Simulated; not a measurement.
Task: Coulomb parameter of the 4d shell of the niobium ion Nb2+ in the model configuration [Kr] 4d2 5s1, as a second difference U = [E(n + 0.5) + E(n - 0.5) - 2 E(n)] / (0.5)^2 with all orbitals relaxed. "Bare": the charge of the atom changes with n. "Screened": the 5s shell takes up the change at fixed total charge, which measures U(4d,4d) + U(5s,5s) - 2 U(4d,5s). Method: scalar-relativistic Kohn-Sham, PBE, spin-unpolarised, spherical densities, point nucleus; computed with a radial shooting solver on a logarithmic mesh with Libxc functionals. Estimate both.

Result: U(bare) = 11.221 eV, U(screened by 5s) = 1.320 eV, against the Slater integral F0(4d,4d) = 13.886 eV with frozen orbitals.

Cost: 5 timed runs behind this took 0.1 s of wall time each, on one thread (processor not recorded).
